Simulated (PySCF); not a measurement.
PySCF input (M06-2X/def2-TZVPD) for a restricted single point on neutral I2 at the B3LYP-D3(BJ)/def2-TZVP geometry of the I2⁻ anion, so with the bond stretched well past the neutral molecule's equilibrium length:

```python
from pyscf import gto, scf, dft

mol = gto.M(
    atom='''
    I    -0.00000000   -0.00000000   -1.66521062
    I     0.00000000    0.00000000    1.66521062
    ''',
    basis='def2-tzvpd',
    ecp='def2-tzvp',
    charge=0,
    spin=0,
    verbose=4,
)

mf = dft.RKS(mol, xc='m062x').density_fit(auxbasis='def2-universal-jkfit')
mf.grids.level = 4
mf.conv_tol = 1e-9
mf.max_cycle = 100
mf.max_memory = 1500
mf.kernel()
if not mf.converged:
    mf = mf.newton()
    mf.kernel(mf.make_rdm1())
mf.analyze()
```

Output (the meta-Löwdin populations of single orbitals do not keep the molecule's axial symmetry, px differing from py, and should not be read as orbital occupations):

```
PySCF version 2.14.0

[INPUT] verbose = 4
[INPUT] num. atoms = 2
[INPUT] num. electrons = 50
[INPUT] charge = 0
[INPUT] spin (= nelec alpha-beta = 2S) = 0
[INPUT] symmetry False subgroup None
[INPUT] Mole.unit = angstrom
[INPUT] Symbol           X                Y                Z      unit          X                Y                Z       unit  Magmom
[INPUT]  1 I      0.000000000000   0.000000000000  -1.665210620000 AA    0.000000000000   0.000000000000  -3.146792011517 Bohr   0.0
[INPUT]  2 I      0.000000000000   0.000000000000   1.665210620000 AA    0.000000000000   0.000000000000   3.146792011517 Bohr   0.0

nuclear repulsion = 99.3074848468718
number of shells = 38
number of NR pGTOs = 208
number of NR cGTOs = 118
basis = def2-tzvpd
ecp = def2-tzvp

******** <class 'pyscf.df.df_jk.DFRKS'> ********
method = DFRKS
initial guess = minao
damping factor = 0
level_shift factor = 0
DIIS = <class 'pyscf.scf.diis.CDIIS'>
diis_start_cycle = 1
diis_space = 8
diis_damp = 0
SCF conv_tol = 1e-09
SCF conv_tol_grad = None
SCF max_cycles = 100
direct_scf = False
XC library pyscf.dft.libxc version 7.1.2
    S. Lehtola, C. Steigemann, M. J. T. Oliveira, and M. A. L. Marques,  SoftwareX 7, 1–5 (2018)
XC functionals = m062x
    Y. Zhao and D. G. Truhlar,  Theor. Chem. Acc. 120, 215 (2008)
    Y. Zhao and D. G. Truhlar,  Theor. Chem. Acc. 120, 215 (2008)
radial grids:
    Treutler-Ahlrichs [JCP 102, 346 (1995); DOI:10.1063/1.469408] (M4) radial grids

becke partition: Becke, JCP 88, 2547 (1988); DOI:10.1063/1.454033
pruning grids: <function nwchem_prune>
grids dens level: 4
symmetrized grids: False
atomic radii adjust function: <function treutler_atomic_radii_adjust>
small_rho_cutoff = 0
Set gradient conv threshold to 3.16228e-05
Initial guess from minao.
tot grids = 63176
******** <class 'pyscf.df.df.DF'> ********
auxbasis = def2-universal-jkfit
init E= -510.04425173171
  HOMO = -1.3210173834316  LUMO = -1.29818048545962  gap/eV = 0.62142
cycle= 1 E= -593.027073213458  delta_E=  -83  |g|=    4  |ddm|=   27
  HOMO = -0.097311890706813  LUMO = -0.00318645361507741  gap/eV = 2.56128
cycle= 2 E= -594.192108452841  delta_E= -1.17  |g|= 2.99  |ddm|= 9.06
  HOMO = -0.348247579543742  LUMO = -0.205835445146715  gap/eV = 3.87523
cycle= 3 E= -595.219202606814  delta_E= -1.03  |g|= 0.246  |ddm|= 2.81
  HOMO = -0.329841353008741  LUMO = -0.177828690788853  gap/eV = 4.13648
cycle= 4 E= -595.222767261121  delta_E= -0.00356  |g|= 0.229  |ddm|= 0.33
  HOMO = -0.331941891167932  LUMO = -0.180052455276693  gap/eV = 4.13312
cycle= 5 E= -595.229409010455  delta_E= -0.00664  |g|= 0.0142  |ddm|= 0.124
  HOMO = -0.333932972249099  LUMO = -0.182414312703743  gap/eV = 4.12303
cycle= 6 E= -595.229450838066  delta_E= -4.18e-05  |g|= 0.00181  |ddm|= 0.0162
  HOMO = -0.333727128356864  LUMO = -0.182135994468852  gap/eV = 4.12500
cycle= 7 E= -595.229451951136  delta_E= -1.11e-06  |g|= 0.000396  |ddm|= 0.00411
  HOMO = -0.333675262768268  LUMO = -0.182079903850108  gap/eV = 4.12512
cycle= 8 E= -595.229451983988  delta_E= -3.29e-08  |g|= 6.02e-05  |ddm|= 0.000547
  HOMO = -0.33367699532979  LUMO = -0.182081627256922  gap/eV = 4.12512
cycle= 9 E= -595.22945198542  delta_E= -1.43e-09  |g|= 5.5e-06  |ddm|= 0.000158
  HOMO = -0.333677555433451  LUMO = -0.182082060335818  gap/eV = 4.12512
cycle= 10 E= -595.229451985426  delta_E= -6.48e-12  |g|= 2.65e-07  |ddm|= 9.07e-06
  HOMO = -0.333677427936645  LUMO = -0.182081944301536  gap/eV = 4.12512
Extra cycle  E= -595.229451985427  delta_E= -7.96e-13  |g|= 1.8e-07  |ddm|= 6.75e-07
converged SCF energy = -595.229451985427
**** SCF Summaries ****
Total Energy =                        -595.229451985427204
Nuclear Repulsion Energy =              99.307484846871802
One-electron Energy =                -1233.233419508869702
Two-electron Energy =                  538.696482676570668
Two-electron Coulomb Energy =          582.884514569954604
DFT Exchange-Correlation Energy =      -44.188031893383965
HOMO-LUMO gap [eV] =                     4.125123224083540
**** MO energy ****
MO #1   energy= -7.14028474550863  occ= 2
MO #2   energy= -7.14028301325163  occ= 2
MO #3   energy= -5.13744313152342  occ= 2
MO #4   energy= -5.13744001222727  occ= 2
MO #5   energy= -5.12100149253207  occ= 2
MO #6   energy= -5.12100149253206  occ= 2
MO #7   energy= -5.12100049298571  occ= 2
MO #8   energy= -5.12100049298571  occ= 2
MO #9   energy= -2.10370527255611  occ= 2
MO #10  energy= -2.10315248188765  occ= 2
MO #11  energy= -2.09876777284387  occ= 2
MO #12  energy= -2.09876777284386  occ= 2
MO #13  energy= -2.09858600428401  occ= 2
MO #14  energy= -2.098586004284    occ= 2
MO #15  energy= -2.08503846028818  occ= 2
MO #16  energy= -2.08503773352544  occ= 2
MO #17  energy= -2.08503614935898  occ= 2
MO #18  energy= -2.08503542312032  occ= 2
MO #19  energy= -0.800868289617087 occ= 2
MO #20  energy= -0.771941875433056 occ= 2
MO #21  energy= -0.37719819698479  occ= 2
MO #22  energy= -0.357510927427078 occ= 2
MO #23  energy= -0.357510927427074 occ= 2
MO #24  energy= -0.333677427936647 occ= 2
MO #25  energy= -0.333677427936645 occ= 2
MO #26  energy= -0.182081944301536 occ= 0
MO #27  energy= 0.0103684956994528 occ= 0
MO #28  energy= 0.0239546351880114 occ= 0
MO #29  energy= 0.0239546351880171 occ= 0
MO #30  energy= 0.026399056249954  occ= 0
MO #31  energy= 0.0387372732951136 occ= 0
MO #32  energy= 0.0387372732951165 occ= 0
MO #33  energy= 0.0410347606326822 occ= 0
MO #34  energy= 0.0962837455851834 occ= 0
MO #35  energy= 0.0962845376672261 occ= 0
MO #36  energy= 0.0968655336355338 occ= 0
MO #37  energy= 0.0968655336355351 occ= 0
MO #38  energy= 0.121479403984499  occ= 0
MO #39  energy= 0.139599261454522  occ= 0
MO #40  energy= 0.139601623428306  occ= 0
MO #41  energy= 0.149812467428011  occ= 0
MO #42  energy= 0.150186650038264  occ= 0
MO #43  energy= 0.180214043030268  occ= 0
MO #44  energy= 0.180214043030273  occ= 0
MO #45  energy= 0.259554436580917  occ= 0
MO #46  energy= 0.259554436580924  occ= 0
MO #47  energy= 0.299666868261118  occ= 0
MO #48  energy= 0.308071136569527  occ= 0
MO #49  energy= 0.308071136569534  occ= 0
MO #50  energy= 0.3341651294892    occ= 0
MO #51  energy= 0.346994797485525  occ= 0
MO #52  energy= 0.346994797485544  occ= 0
MO #53  energy= 0.371454331896027  occ= 0
MO #54  energy= 0.371478568111173  occ= 0
MO #55  energy= 0.391536604276785  occ= 0
MO #56  energy= 0.391558640270464  occ= 0
MO #57  energy= 0.397345263626857  occ= 0
MO #58  energy= 0.420822997189375  occ= 0
MO #59  energy= 0.420822997189377  occ= 0
MO #60  energy= 0.481507555081506  occ= 0
MO #61  energy= 0.545580243547984  occ= 0
MO #62  energy= 0.676636957635799  occ= 0
MO #63  energy= 0.870277239411303  occ= 0
MO #64  energy= 0.870277239411306  occ= 0
MO #65  energy= 0.88118777990726   occ= 0
MO #66  energy= 0.897379332523837  occ= 0
MO #67  energy= 0.897423692645784  occ= 0
MO #68  energy= 0.910178867496925  occ= 0
MO #69  energy= 0.910221666298732  occ= 0
MO #70  energy= 0.918157526186738  occ= 0
MO #71  energy= 0.918157526186749  occ= 0
MO #72  energy= 0.918976154795407  occ= 0
MO #73  energy= 0.918976154795407  occ= 0
MO #74  energy= 0.940218602504621  occ= 0
MO #75  energy= 0.940218602504624  occ= 0
MO #76  energy= 1.01676853022914   occ= 0
MO #77  energy= 1.22261479598923   occ= 0
MO #78  energy= 1.23301172872997   occ= 0
MO #79  energy= 1.23301172872999   occ= 0
MO #80  energy= 1.26744473114927   occ= 0
MO #81  energy= 1.26744473114929   occ= 0
MO #82  energy= 1.449539542183     occ= 0
MO #83  energy= 1.51066954611806   occ= 0
MO #84  energy= 1.51066954611808   occ= 0
MO #85  energy= 1.52115420601981   occ= 0
MO #86  energy= 1.52123362429442   occ= 0
MO #87  energy= 1.54930172917935   occ= 0
MO #88  energy= 1.5493850055921    occ= 0
MO #89  energy= 1.60849820258493   occ= 0
MO #90  energy= 1.61214188986067   occ= 0
MO #91  energy= 1.61214188986068   occ= 0
MO #92  energy= 1.69732406327599   occ= 0
MO #93  energy= 3.09078714087636   occ= 0
MO #94  energy= 3.09078714087637   occ= 0
MO #95  energy= 3.09821235793926   occ= 0
MO #96  energy= 3.10953479900471   occ= 0
MO #97  energy= 3.10955102622504   occ= 0
MO #98  energy= 3.1160548882465    occ= 0
MO #99  energy= 3.11607106313063   occ= 0
MO #100 energy= 3.12898178011767   occ= 0
MO #101 energy= 3.12898178011768   occ= 0
MO #102 energy= 3.12976323851351   occ= 0
MO #103 energy= 3.12976323851352   occ= 0
MO #104 energy= 3.13016774183236   occ= 0
MO #105 energy= 3.13016774183237   occ= 0
MO #106 energy= 3.20339877733709   occ= 0
MO #107 energy= 4.2111071303998    occ= 0
MO #108 energy= 4.33384427335677   occ= 0
MO #109 energy= 34.4509484337359   occ= 0
MO #110 energy= 34.467172097831    occ= 0
MO #111 energy= 34.467172097831    occ= 0
MO #112 energy= 34.4918516159438   occ= 0
MO #113 energy= 34.4918516159438   occ= 0
MO #114 energy= 34.6509125702536   occ= 0
MO #115 energy= 42.6387892139466   occ= 0
MO #116 energy= 42.7482024317132   occ= 0
MO #117 energy= 117.495222352456   occ= 0
MO #118 energy= 117.523377967662   occ= 0

WARN: Weak orthogonality for localized orbitals 9.678452459328341e-09

 ** Mulliken pop on meta-lowdin orthogonal AOs  **
 ** Mulliken pop  **
pop of  0 I 4s            1.77137
pop of  0 I 5s            1.96793
pop of  0 I 6s            0.00760
pop of  0 I 7s            0.02836
pop of  0 I 8s            0.04230
pop of  0 I 9s            0.00664
pop of  0 I 10s           0.16603
pop of  0 I 4px           0.01995
pop of  0 I 4py           0.33688
pop of  0 I 4pz           0.33688
pop of  0 I 5px           1.60029
pop of  0 I 5py           1.68996
pop of  0 I 5pz           1.68996
pop of  0 I 6px           0.18433
pop of  0 I 6py           1.94188
pop of  0 I 6pz           1.94188
pop of  0 I 7px           0.93036
pop of  0 I 7py           0.00938
pop of  0 I 7pz           0.00938
pop of  0 I 8px           0.12068
pop of  0 I 8py           0.00759
pop of  0 I 8pz           0.00759
pop of  0 I 9px           0.11706
pop of  0 I 9py           0.00336
pop of  0 I 9pz           0.00336
pop of  0 I 4dxy          1.41236
pop of  0 I 4dyz          1.41416
pop of  0 I 4dz^2         1.41236
pop of  0 I 4dxz          1.40999
pop of  0 I 4dx2-y2       1.99435
pop of  0 I 5dxy          0.24047
pop of  0 I 5dyz          0.23839
pop of  0 I 5dz^2         0.24047
pop of  0 I 5dxz          0.25297
pop of  0 I 5dx2-y2       0.00278
pop of  0 I 6dxy          0.18215
pop of  0 I 6dyz          0.19369
pop of  0 I 6dz^2         0.18215
pop of  0 I 6dxz          0.17691
pop of  0 I 6dx2-y2       0.00271
pop of  0 I 7dxy          0.17517
pop of  0 I 7dyz          0.18890
pop of  0 I 7dz^2         0.17517
pop of  0 I 7dxz          0.16013
pop of  0 I 7dx2-y2       0.00015
pop of  0 I 4f-3          0.00000
pop of  0 I 4f-2          0.00000
pop of  0 I 4f-1          0.00016
pop of  0 I 4f+0          0.00030
pop of  0 I 4f+1          0.00016
pop of  0 I 4f+2          0.00000
pop of  0 I 4f+3          0.00000
pop of  0 I 5f-3          0.00000
pop of  0 I 5f-2          0.00000
pop of  0 I 5f-1          0.00064
pop of  0 I 5f+0          0.00167
pop of  0 I 5f+1          0.00064
pop of  0 I 5f+2          0.00000
pop of  0 I 5f+3          0.00000
pop of  1 I 4s            1.77137
pop of  1 I 5s            1.96793
pop of  1 I 6s            0.00760
pop of  1 I 7s            0.02836
pop of  1 I 8s            0.04230
pop of  1 I 9s            0.00664
pop of  1 I 10s           0.16603
pop of  1 I 4px           0.01995
pop of  1 I 4py           0.33688
pop of  1 I 4pz           0.33688
pop of  1 I 5px           1.60029
pop of  1 I 5py           1.68996
pop of  1 I 5pz           1.68996
pop of  1 I 6px           0.18433
pop of  1 I 6py           1.94188
pop of  1 I 6pz           1.94188
pop of  1 I 7px           0.93036
pop of  1 I 7py           0.00938
pop of  1 I 7pz           0.00938
pop of  1 I 8px           0.12068
pop of  1 I 8py           0.00759
pop of  1 I 8pz           0.00759
pop of  1 I 9px           0.11706
pop of  1 I 9py           0.00336
pop of  1 I 9pz           0.00336
pop of  1 I 4dxy          1.41236
pop of  1 I 4dyz          1.41416
pop of  1 I 4dz^2         1.41236
pop of  1 I 4dxz          1.40999
pop of  1 I 4dx2-y2       1.99435
pop of  1 I 5dxy          0.24047
pop of  1 I 5dyz          0.23839
pop of  1 I 5dz^2         0.24047
pop of  1 I 5dxz          0.25297
pop of  1 I 5dx2-y2       0.00278
pop of  1 I 6dxy          0.18215
pop of  1 I 6dyz          0.19369
pop of  1 I 6dz^2         0.18215
pop of  1 I 6dxz          0.17691
pop of  1 I 6dx2-y2       0.00271
pop of  1 I 7dxy          0.17517
pop of  1 I 7dyz          0.18890
pop of  1 I 7dz^2         0.17517
pop of  1 I 7dxz          0.16013
pop of  1 I 7dx2-y2       0.00015
pop of  1 I 4f-3          0.00000
pop of  1 I 4f-2          0.00000
pop of  1 I 4f-1          0.00016
pop of  1 I 4f+0          0.00030
pop of  1 I 4f+1          0.00016
pop of  1 I 4f+2          0.00000
pop of  1 I 4f+3          0.00000
pop of  1 I 5f-3          0.00000
pop of  1 I 5f-2          0.00000
pop of  1 I 5f-1          0.00064
pop of  1 I 5f+0          0.00167
pop of  1 I 5f+1          0.00064
pop of  1 I 5f+2          0.00000
pop of  1 I 5f+3          0.00000
 ** Mulliken atomic charges  **
charge of    0I =      0.00000
charge of    1I =      0.00000
Dipole moment(X, Y, Z, Debye): -0.00000, -0.00000, -0.00000
```
